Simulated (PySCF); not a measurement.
PySCF input (M06-L/def2-TZVPD):

```python
from pyscf import gto, scf, dft

mol = gto.M(
    atom='''
    Pb    0.00370110   -0.00395228    0.48272304
    Cl    1.30562040    1.59907514   -1.16127885
    Cl   -1.32347278   -1.58001119   -1.16714994
    ''',
    basis='def2-tzvpd',
    ecp='def2-tzvp',
    charge=-1,
    spin=1,
    verbose=4,
)

mf = dft.UKS(mol, xc='m06l').density_fit(auxbasis='def2-universal-jkfit')
mf.grids.level = 4
mf.conv_tol = 1e-9
mf.max_cycle = 100
mf.max_memory = 1500
mf.kernel()
if not mf.converged:
    mf = mf.newton()
    mf.kernel(mf.make_rdm1())
for _ in range(2):
    mo, _, stable, _ = mf.stability(return_status=True)
    if stable:
        break
    mf.kernel(mf.make_rdm1(mo, mf.mo_occ))
mf.analyze()
```

End of the output:

```
Extra cycle  E= -1113.58322573962  delta_E= 9.55e-12  |g|= 9.64e-06  |ddm|= 3.76e-05
converged SCF energy = -1113.58322573962  <S^2> = 0.75120264  2S+1 = 2.0012023
uhf_internal: lowest eigs of H = [0.08540476 0.12757926 0.15156708]
<class 'pyscf.df.df_jk.DFUKS'> wavefunction is stable in the internal stability analysis
**** SCF Summaries ****
Total Energy =                       -1113.583225739620502
Nuclear Repulsion Energy =             187.027923492734658
One-electron Energy =                -1992.517007283669273
Two-electron Energy =                  691.905858051314112
Two-electron Coulomb Energy =          764.859715506503449
DFT Exchange-Correlation Energy =      -72.953857455189322
HOMO-LUMO gap [eV] =                     0.608108686295996
**** MO energy ****
                             alpha | beta                alpha | beta
MO #1   energy= -100.955926139546  | -100.955617272088  occ= 1 | 1
MO #2   energy= -100.955917598063  | -100.955608743077  occ= 1 | 1
MO #3   energy= -9.18565599734684  | -9.18545006276164  occ= 1 | 1
MO #4   energy= -9.1856485835615   | -9.1854426406358   occ= 1 | 1
MO #5   energy= -6.88966159454826  | -6.88951974701493  occ= 1 | 1
MO #6   energy= -6.88965636320112  | -6.88951452470119  occ= 1 | 1
MO #7   energy= -6.88699684571288  | -6.88662293916219  occ= 1 | 1
MO #8   energy= -6.88698879103775  | -6.88661384997907  occ= 1 | 1
MO #9   energy= -6.88686150496607  | -6.88618217813276  occ= 1 | 1
MO #10  energy= -6.88685241571319  | -6.88617411860845  occ= 1 | 1
MO #11  energy= -5.23914036925741  | -5.23824518213293  occ= 1 | 1
MO #12  energy= -3.09985436740892  | -3.09932441866313  occ= 1 | 1
MO #13  energy= -3.09950931485212  | -3.09902353420557  occ= 1 | 1
MO #14  energy= -3.09448438524083  | -3.09305768922571  occ= 1 | 1
MO #15  energy= -0.644078141670817 | -0.643231419199725 occ= 1 | 1
MO #16  energy= -0.639247172932351 | -0.638258172028072 occ= 1 | 1
MO #17  energy= -0.636224761064037 | -0.631214226967072 occ= 1 | 1
MO #18  energy= -0.636107264933433 | -0.631196933460333 occ= 1 | 1
MO #19  energy= -0.635792525825105 | -0.630925436082915 occ= 1 | 1
MO #20  energy= -0.56040267413673  | -0.558179022551354 occ= 1 | 1
MO #21  energy= -0.552346203749136 | -0.550894886164572 occ= 1 | 1
MO #22  energy= -0.286278438989712 | -0.271467919555249 occ= 1 | 1
MO #23  energy= -0.13183905198111  | -0.130130347937574 occ= 1 | 1
MO #24  energy= -0.110187613671205 | -0.108047064136892 occ= 1 | 1
MO #25  energy= -0.104331510402676 | -0.10105089135389  occ= 1 | 1
MO #26  energy= -0.0960310537844083 | -0.0942225351620732 occ= 1 | 1
MO #27  energy= -0.0935203957694367 | -0.0927683260023344 occ= 1 | 1
MO #28  energy= -0.0892886163149104 | -0.0865112793021031 occ= 1 | 1
MO #29  energy= 0.0345238877067978 | 0.0568714699228982 occ= 1 | 0
MO #30  energy= 0.0928288380157672 | 0.0978186053329175 occ= 0 | 0
MO #31  energy= 0.110282887364515  | 0.112463207637918  occ= 0 | 0
MO #32  energy= 0.126861407776408  | 0.133584861762297  occ= 0 | 0
MO #33  energy= 0.148766636038277  | 0.152834628940856  occ= 0 | 0
MO #34  energy= 0.166802378130603  | 0.17162104778036   occ= 0 | 0
MO #35  energy= 0.171294866922582  | 0.176801962476665  occ= 0 | 0
MO #36  energy= 0.171865926029054  | 0.179374653189167  occ= 0 | 0
MO #37  energy= 0.188303122314831  | 0.19402055801399   occ= 0 | 0
MO #38  energy= 0.196945718902514  | 0.196822924632166  occ= 0 | 0
MO #39  energy= 0.199325287904347  | 0.21935475845724   occ= 0 | 0
MO #40  energy= 0.213310400625123  | 0.221831414193274  occ= 0 | 0
MO #41  energy= 0.224581982524601  | 0.227323879378318  occ= 0 | 0
MO #42  energy= 0.229058517665074  | 0.236410737547706  occ= 0 | 0
MO #43  energy= 0.235178920448126  | 0.242440458846232  occ= 0 | 0
MO #44  energy= 0.288906060842579  | 0.272280991338615  occ= 0 | 0
MO #45  energy= 0.294265500485431  | 0.273607173816293  occ= 0 | 0
MO #46  energy= 0.300278919953409  | 0.290378399468977  occ= 0 | 0
MO #47  energy= 0.326101139773274  | 0.328518477524014  occ= 0 | 0
MO #48  energy= 0.341970761261809  | 0.340587760499357  occ= 0 | 0
MO #49  energy= 0.35079966570897   | 0.354644748619844  occ= 0 | 0
MO #50  energy= 0.36363429033367   | 0.361537096357286  occ= 0 | 0
MO #51  energy= 0.369891849015386  | 0.369971817513037  occ= 0 | 0
MO #52  energy= 0.372657291490112  | 0.381418488467984  occ= 0 | 0
MO #53  energy= 0.376087692832301  | 0.381451988055175  occ= 0 | 0
MO #54  energy= 0.378196624023424  | 0.384025981262091  occ= 0 | 0
MO #55  energy= 0.386985657757612  | 0.384764219529996  occ= 0 | 0
MO #56  energy= 0.423889444114462  | 0.424152583430797  occ= 0 | 0
MO #57  energy= 0.42514555858609   | 0.431437472570649  occ= 0 | 0
MO #58  energy= 0.451749680044147  | 0.443545098932131  occ= 0 | 0
MO #59  energy= 0.455270938602584  | 0.460793278353596  occ= 0 | 0
MO #60  energy= 0.462686631265396  | 0.471979801620557  occ= 0 | 0
MO #61  energy= 0.478157622569324  | 0.48098548154651   occ= 0 | 0
MO #62  energy= 0.507450215327358  | 0.509066985530095  occ= 0 | 0
MO #63  energy= 0.511223635587656  | 0.510781382717439  occ= 0 | 0
MO #64  energy= 0.564869221583067  | 0.564202861589375  occ= 0 | 0
MO #65  energy= 0.633131911465496  | 0.630770278716505  occ= 0 | 0
MO #66  energy= 0.634903754021965  | 0.631501746523269  occ= 0 | 0
MO #67  energy= 0.638464505033224  | 0.637362375261177  occ= 0 | 0
MO #68  energy= 0.655550406024022  | 0.652137531053123  occ= 0 | 0
MO #69  energy= 0.721352512896929  | 0.722945195684778  occ= 0 | 0
MO #70  energy= 0.733004495967013  | 0.737042538423583  occ= 0 | 0
MO #71  energy= 0.774248712574951  | 0.774202845204607  occ= 0 | 0
MO #72  energy= 0.782599811408306  | 0.779714453936634  occ= 0 | 0
MO #73  energy= 0.787266184483831  | 0.787680692775372  occ= 0 | 0
MO #74  energy= 0.790750778996981  | 0.788170344456389  occ= 0 | 0
MO #75  energy= 0.791746513521341  | 0.78981559497374   occ= 0 | 0
MO #76  energy= 0.805885123528798  | 0.805490413671067  occ= 0 | 0
MO #77  energy= 0.807256068106164  | 0.807423391360591  occ= 0 | 0
MO #78  energy= 0.826469781763363  | 0.824349097058174  occ= 0 | 0
MO #79  energy= 0.845174532311695  | 0.860124788035716  occ= 0 | 0
MO #80  energy= 0.862203929802539  | 0.865902863709299  occ= 0 | 0
MO #81  energy= 0.869201278134923  | 0.88047514141897   occ= 0 | 0
MO #82  energy= 0.880969788001004  | 0.882598418630566  occ= 0 | 0
MO #83  energy= 0.898919558326052  | 0.899373989246992  occ= 0 | 0
MO #84  energy= 0.912343821989499  | 0.911312941059359  occ= 0 | 0
MO #85  energy= 0.945175479780349  | 0.958048493026141  occ= 0 | 0
MO #86  energy= 0.956790063035642  | 0.966099756001671  occ= 0 | 0
MO #87  energy= 0.963465440268829  | 0.97352190800371   occ= 0 | 0
MO #88  energy= 0.975535160589413  | 0.974744301887373  occ= 0 | 0
MO #89  energy= 1.05846238957913   | 1.06240500106336   occ= 0 | 0
MO #90  energy= 1.07271363154837   | 1.07716625928206   occ= 0 | 0
MO #91  energy= 1.21020455309462   | 1.22264615162802   occ= 0 | 0
MO #92  energy= 1.21822552631489   | 1.23052625852422   occ= 0 | 0
MO #93  energy= 1.2297862646507    | 1.23468560669568   occ= 0 | 0
MO #94  energy= 1.23367357721664   | 1.24677114512759   occ= 0 | 0
MO #95  energy= 1.26351293440459   | 1.26075232142643   occ= 0 | 0
MO #96  energy= 1.44163570667104   | 1.44277068658827   occ= 0 | 0
MO #97  energy= 1.4494141675568    | 1.45151792675803   occ= 0 | 0
MO #98  energy= 2.12943665296042   | 2.12969483839364   occ= 0 | 0
MO #99  energy= 2.14965103318915   | 2.15090755305396   occ= 0 | 0
MO #100 energy= 2.15555589417166   | 2.15683758938427   occ= 0 | 0
MO #101 energy= 2.1696818183796    | 2.17252549797676   occ= 0 | 0
MO #102 energy= 2.17625905893518   | 2.17834315982411   occ= 0 | 0
MO #103 energy= 2.18814046370545   | 2.19077999559484   occ= 0 | 0
MO #104 energy= 2.18875138678147   | 2.19155284997392   occ= 0 | 0
[...]
```
